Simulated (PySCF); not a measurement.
## A survey of 29Si NMR shifts

[PySCF 2.14.0 with density-fitted response routines: shielding tensors at PBE0/pcSseg-1 (GIAO); coordinates at the GFN2-xTB level; single conformer; non-relativistic; gas phase; equivalent nuclei averaged]

Shieldings were converted by a linear fit to measured shifts: 29Si (scatter 8.9 ppm rms, 25.8 ppm with the 6 outliers that the fit left out vs TMS, solution or neat liquid). Occasional misses reach two or three times the rms, and more in compound classes unlike the fitted ones.

(1) Give the 29Si shifts of `C[C@]1(S)[C@H]2C[C@]1(C)[SiH2][SiH2]2`, `NC[C@H]1[SiH2]CN[SiH2]1`, `C/C=N/[Si@H](C)CN(C)C`, `C[C@@H]1[C@@H]2C[C@@]1(C)[SiH2]S[SiH2]2`, `C#C[SiH2]S[Si@H](C)CCC`, `CC1=C(F)[SiH2][Si@@H]1C1CCC1`, `C#C[Si@@H](C)C[C@H]1CC[Si@@H]1F`, `CN1[SiH2]NC[Si@H]1C`.

(2) Order these by 29Si shift, lowest first.
A. NC/C=N\[SiH2]P
B. CN(C)C/C=N\[SiH](C)C
C. CN1[SiH2]CNC[SiH2]1
D. C#CC[Si](F)(P)P

Results:

(1) 
```
                                                                   compound                                              environment  δ (ppm)
     [CH3:1][C@:2]1([SH:3])[C@H:4]2[CH2:5][C@:6]1([CH3:7])[SiH2:8][SiH2:9]2  Si8: silicon bonded to C, Si, 2 H, in a 5-membered ring    -59.4
     [CH3:1][C@:2]1([SH:3])[C@H:4]2[CH2:5][C@:6]1([CH3:7])[SiH2:8][SiH2:9]2  Si9: silicon bonded to C, Si, 2 H, in a 5-membered ring    -65.1
                       [NH2:1][CH2:2][C@H:3]1[SiH2:4][CH2:5][NH:6][SiH2:7]1   Si7: silicon bonded to C, N, 2 H, in a 5-membered ring    -25.4
                       [NH2:1][CH2:2][C@H:3]1[SiH2:4][CH2:5][NH:6][SiH2:7]1    Si4: silicon bonded to 2 C, 2 H, in a 5-membered ring    -33.6
                                                      C/C=N/[Si@H](C)CN(C)C                              silicon bonded to 2 C, N, H    -40.3
    [CH3:1][C@@H:2]1[C@@H:3]2[CH2:4][C@@:5]1([CH3:6])[SiH2:7][S:8][SiH2:9]2   Si7: silicon bonded to C, S, 2 H, in a 6-membered ring    -12.3
    [CH3:1][C@@H:2]1[C@@H:3]2[CH2:4][C@@:5]1([CH3:6])[SiH2:7][S:8][SiH2:9]2   Si9: silicon bonded to C, S, 2 H, in a 6-membered ring    -18.0
            [CH:1]#[C:2][SiH2:3][S:4][Si@H:5]([CH3:6])[CH2:7][CH2:8][CH3:9]                         Si5: silicon bonded to 2 C, S, H     -6.4
            [CH:1]#[C:2][SiH2:3][S:4][Si@H:5]([CH3:6])[CH2:7][CH2:8][CH3:9]                         Si3: silicon bonded to C, S, 2 H    -54.6
 [CH3:1][C:2]1=[C:3]([F:4])[SiH2:5][Si@@H:6]1[CH:7]1[CH2:8][CH2:9][CH2:10]1  Si6: silicon bonded to 2 C, Si, H, in a 4-membered ring    -40.3
 [CH3:1][C:2]1=[C:3]([F:4])[SiH2:5][Si@@H:6]1[CH:7]1[CH2:8][CH2:9][CH2:10]1  Si5: silicon bonded to C, Si, 2 H, in a 4-membered ring    -57.9
[CH:1]#[C:2][Si@@H:3]([CH3:4])[CH2:5][C@H:6]1[CH2:7][CH2:8][Si@@H:9]1[F:10]   Si9: silicon bonded to 2 C, F, H, in a 4-membered ring     17.6
[CH:1]#[C:2][Si@@H:3]([CH3:4])[CH2:5][C@H:6]1[CH2:7][CH2:8][Si@@H:9]1[F:10]                            Si3: silicon bonded to 3 C, H    -43.8
                         [CH3:1][N:2]1[SiH2:3][NH:4][CH2:5][Si@H:6]1[CH3:7]   Si6: silicon bonded to 2 C, N, H, in a 5-membered ring    -14.2
                         [CH3:1][N:2]1[SiH2:3][NH:4][CH2:5][Si@H:6]1[CH3:7]    Si3: silicon bonded to 2 N, 2 H, in a 5-membered ring    -24.4
```

(2) A (-51.3 ppm, silicon bonded to N, P, 2 H), C (-41.1 ppm, silicon bonded to C, N, 2 H, in a 6-membered ring), B (-31.9 ppm, silicon bonded to 2 C, N, H), D (44.9 ppm, silicon bonded to C, F, 2 P).

Timing: 12 timed runs behind this (PBE0/pcSseg-1 NMR shielding; inputs of 14 to 25 atoms) needed 33 s to 2.4 min of wall time each (median 64 s), on one thread of various Arm Neoverse processors. The hosts were shared with other jobs, which can slow a run.
